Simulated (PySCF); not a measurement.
Bonds (- single, = double, # triple, : aromatic): C1=C2, C2-Si3, Si3-Si4, Si4-P5, Si4-C6, C6#C7, C7-C8, C8-C9, C8=O10. C1 carries H11, H12; C2 carries H13; Si3 carries H14, H15; Si4 carries H16; P5 carries H17, H18; C9 carries H19, H20, H21. Stereochemistry as in C=C[SiH2][Si@@H](P)C#CC(C)=O. H12 is cis to Si3; H14 is pro-R; H15 is pro-S; H11 is trans to Si3.

[PySCF 2.14.0 with density-fitted response routines: GIAO PBE0/pcSseg-1 shieldings; geometry from GFN2-xTB; non-relativistic; in vacuum; one conformer; equivalent nuclei averaged]

Referencing at the same level of theory: 13C (186.93 ppm) vs TMS.

Q: Do the 13C shifts follow the atomic charges (in e)? Tabulate both.

A: 
```tsv
atoms	hybridisation	δ (ppm)	σ para (ppm)	Hirshfeld	IAO	Mulliken	ESP-fitted
C8	sp2	187.9	-247	+0.17	+0.38	+0.14	+0.78
C1	sp2	146.4	-212	-0.08	-0.28	-0.15	-0.44
C2	sp2	135.4	-212	-0.13	-0.41	-0.47	-0.09
C7	sp	112.8	-199	-0.04	-0.07	+0.06	-0.22
C6	sp	98.4	-176	-0.14	-0.29	-0.34	-0.18
C9	sp3	36.6	-105	-0.12	-0.47	-0.28	-0.61
```

Correlation coefficients of δ with charge over these carbons: Hirshfeld +0.69, IAO +0.73, Mulliken +0.46, ESP-fitted +0.78; with the paramagnetic shielding -0.98. With so few points, grouped by hybridisation, these coefficients are fragile. Charge is one influence among several: hybridisation and low-lying excitations act through the paramagnetic term.

Shifts are as computed. Against solution values, carbons near 30 ppm lie about +3 ppm off and those near 130 ppm about +5 ppm. Of 1309 compounds with measured shifts, 239 miss one by over three times the rms of a fit or turn the order of signals round; such compounds aren't used in these exercises.

The PBE0/pcSseg-1 NMR shielding run behind this (21 atoms in its input) took 1.9 min of wall time on one thread of Arm Neoverse N1, with a peak memory of 1.1 GiB. The host was shared with other jobs, which can slow a run.
